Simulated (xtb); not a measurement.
C$_{8}$H$_{9}$, charge +1, singlet, from a rough starting geometry (a state made from the parent by changing its charge); GFN2-xTB run with xtb.

The xtb input:
```
$ xtb mol.xyz --gfn 2 --chrg 1 --opt vtight --json

# file mol.xyz
17

C     -2.95580283     0.08012209     0.06748287
C     -1.59249822     0.03190619    -0.04230260
C     -0.91842944    -1.12784326    -0.54102240
C      0.47762984    -1.14380413    -0.53772850
C      1.24225659    -0.07160076     0.03374215
C      2.65072314    -0.05792741     0.00553485
C      0.52181344     1.11552060     0.36450806
C     -0.86082756     1.15917095     0.47677787
H     -3.50833055    -0.86248442    -0.22575010
H     -3.55907156     0.85083140     0.41271876
H     -1.47226156    -2.00611039    -0.84629813
H      0.94140527    -1.99437289    -0.90160716
H      3.09315307    -0.99918094    -0.28789526
H      3.04112389     0.28115230     0.95162020
H      3.06584984     0.69142057    -0.74176416
H      1.12832718     1.94691876     0.79443674
H     -1.31257855     2.05789453     0.86077161
```

The log (banner, timings and long lists left out):

```
   ID    Z sym.   atoms
    1    6 C      1-8
    2    1 H      9-17

           -------------------------------------------------
          |                Calculation Setup                |
           -------------------------------------------------

           -------------------------------------------------
          |                 G F N 2 - x T B                 |
           -------------------------------------------------

          ...................................................
          :                      SETUP                      :
          :.................................................:
          :  # basis functions                  41          :
          :  # atomic orbitals                  41          :
          :  # shells                           25          :
          :  # electrons                        40          :
          :  max. iterations                   250          :
          :  Hamiltonian                  GFN2-xTB          :
          :  restarted?                      false          :
          :  GBSA solvation                  false          :
          :  PC potential                    false          :
          :  electronic temp.          300.0000000     K    :
          :  accuracy                    1.0000000          :
          :  -> integral cutoff          0.2500000E+02      :
          :  -> integral neglect         0.1000000E-07      :
          :  -> SCF convergence          0.1000000E-05 Eh   :
          :  -> wf. convergence          0.1000000E-03 e    :
          :  Broyden damping             0.4000000          :
          :  net charge                          1          :
          :  unpaired electrons                  0          :
          ...................................................

 iter      E             dE          RMSdq      gap      omega  full diag
   1    -21.5690368 -0.215690E+02  0.529E+00    2.34       0.0  T
   2    -21.5891408 -0.201039E-01  0.305E+00    1.63       1.0  T
   3    -21.5291918  0.599490E-01  0.235E+00    2.54       1.0  T
   4    -21.5955118 -0.663200E-01  0.635E-01    1.85       1.0  T
   5    -21.6030754 -0.756364E-02  0.255E-01    1.91       1.0  T
   6    -21.6041270 -0.105158E-02  0.658E-02    1.90       1.0  T
   7    -21.6041254  0.154916E-05  0.445E-02    1.90       1.0  T
   8    -21.6041435 -0.180751E-04  0.188E-02    1.90       1.3  T
   9    -21.6041468 -0.324193E-05  0.312E-03    1.90       7.8  T
  10    -21.6041468 -0.564776E-07  0.114E-03    1.90      21.3  T
  11    -21.6041468 -0.140720E-07  0.448E-04    1.90      54.1  T
  12    -21.6041468 -0.176519E-08  0.195E-04    1.90     124.7  T

   *** convergence criteria satisfied after 12 iterations ***

         :::::::::::::::::::::::::::::::::::::::::::::::::::::
         ::                     SUMMARY                     ::
         :::::::::::::::::::::::::::::::::::::::::::::::::::::
         :: total energy             -21.206733061224 Eh    ::
         :: gradient norm              0.148890174544 Eh/a0 ::
         :: HOMO-LUMO gap              1.896295414215 eV    ::
         ::.................................................::
         :: SCC energy               -21.604136391757 Eh    ::
         :: -> isotropic ES            0.085674520331 Eh    ::
         :: -> anisotropic ES         -0.019607769718 Eh    ::
         :: -> anisotropic XC          0.021194247008 Eh    ::
         :: -> dispersion             -0.011314005745 Eh    ::
         :: repulsion energy           0.397403330533 Eh    ::
         :: add. restraining           0.000000000000 Eh    ::
         :: total charge               1.000000000000 e     ::
         :::::::::::::::::::::::::::::::::::::::::::::::::::::

      -----------------------------------------------------------
     |                   =====================                   |
     |                        A N C O P T                        |
[...]
 * total energy  :   -21.2253410 Eh     change       -0.1101757E-04 Eh
 * total energy  :   -21.2253456 Eh     change       -0.4604340E-05 Eh
 * total energy  :   -21.2253483 Eh     change       -0.2711512E-05 Eh
 * total energy  :   -21.2253502 Eh     change       -0.1821019E-05 Eh
 * total energy  :   -21.2253514 Eh     change       -0.1224892E-05 Eh
 * total energy  :   -21.2253521 Eh     change       -0.7554369E-06 Eh
 * total energy  :   -21.2253526 Eh     change       -0.4718435E-06 Eh
 * total energy  :   -21.2253530 Eh     change       -0.3397711E-06 Eh
 * total energy  :   -21.2253532 Eh     change       -0.2850222E-06 Eh
 * total energy  :   -21.2253535 Eh     change       -0.2682087E-06 Eh
 * total energy  :   -21.2253537 Eh     change       -0.1629194E-06 Eh
 * total energy  :   -21.2253537 Eh     change       -0.4820294E-07 Eh
   *** GEOMETRY OPTIMIZATION CONVERGED AFTER 18 ITERATIONS ***
         :: total energy             -21.225353716389 Eh    ::
[...]
        31                          0.0306402               0.8338
       ...                                ...                  ...
        41                          0.4824975              13.1294
      -------------------------------------------------------------
                  HL-Gap            0.0748680 Eh            2.0373 eV
             Fermi-level           -0.5652142 Eh          -15.3803 eV

     #   Z          covCN         q      C6AA      α(0)
     1   6 C        2.851    -0.012    28.309     8.720
     2   6 C        2.960     0.054    26.793     8.490
     3   6 C        2.916     0.011    27.761     8.640
     4   6 C        2.910    -0.016    28.409     8.740
     5   6 C        2.965     0.097    25.856     8.340
     6   6 C        3.760    -0.135    23.153     6.860
     7   6 C        2.911    -0.018    28.455     8.747
     8   6 C        2.915     0.010    27.804     8.647
     9   1 H        0.926     0.129     1.546     1.944
    10   1 H        0.926     0.129     1.546     1.944
    11   1 H        0.926     0.103     1.758     2.073
    12   1 H        0.926     0.098     1.802     2.099
    13   1 H        0.925     0.098     1.808     2.103
    14   1 H        0.924     0.121     1.606     1.982
    15   1 H        0.924     0.134     1.508     1.920
    16   1 H        0.926     0.097     1.809     2.103
    17   1 H        0.926     0.102     1.765     2.077

 Mol. C6AA /au·bohr⁶  :       2833.688662
 Mol. C8AA /au·bohr⁸  :      69757.876573
 Mol. α(0) /au        :         85.430303

Wiberg/Mayer (AO) data.
largest (>0.10) Wiberg bond orders for each atom

 ---------------------------------------------------------------------------
     #   Z sym  total        # sym  WBO       # sym  WBO       # sym  WBO
 ---------------------------------------------------------------------------
     1   6 C    3.837 --     2 C    1.619    10 H    0.964     9 H    0.964
     2   6 C    3.990 --     1 C    1.619     3 C    1.157     8 C    1.154
     3   6 C    3.968 --     4 C    1.605     2 C    1.157    11 H    0.959
     4   6 C    3.984 --     3 C    1.605     5 C    1.282    12 H    0.958
     5   6 C    3.945 --     4 C    1.282     7 C    1.275     6 C    1.111
     6   6 C    3.962 --     5 C    1.111    13 H    0.974    14 H    0.922
                            15 H    0.893
     7   6 C    3.984 --     8 C    1.614     5 C    1.275    16 H    0.959
     8   6 C    3.970 --     7 C    1.614     2 C    1.154    17 H    0.959
     9   1 H    0.983 --     1 C    0.964
    10   1 H    0.983 --     1 C    0.964
    11   1 H    0.989 --     3 C    0.959
    12   1 H    0.990 --     4 C    0.958
    13   1 H    0.990 --     6 C    0.974
    14   1 H    0.973 --     6 C    0.922
    15   1 H    0.964 --     6 C    0.893
    16   1 H    0.990 --     7 C    0.959
    17   1 H    0.989 --     8 C    0.959
 ---------------------------------------------------------------------------

Topologies differ in total number of bonds
Writing topology from bond orders to xtbtopo.mol

molecular dipole:
                 x           y           z       tot (Debye)
 q only:       -0.464       0.062      -0.025
   full:       -0.544       0.082      -0.026       1.400
molecular quadrupole (traceless):
                xx          xy          yy          xz          yz          zz
 q only:       18.375       0.417      -5.391      -0.436       3.917     -12.984
  q+dip:       20.043       0.641      -4.082      -0.469       6.129     -15.960
   full:       18.014       0.610      -5.200      -0.441       3.925     -12.814

optimized geometry written to: xtbopt.xyz

           -------------------------------------------------
          | TOTAL ENERGY              -21.225353716389 Eh   |
          | GRADIENT NORM               0.000048477112 Eh/α |
          | HOMO-LUMO GAP               2.037262778563 eV   |
           -------------------------------------------------

normal termination of xtb
```
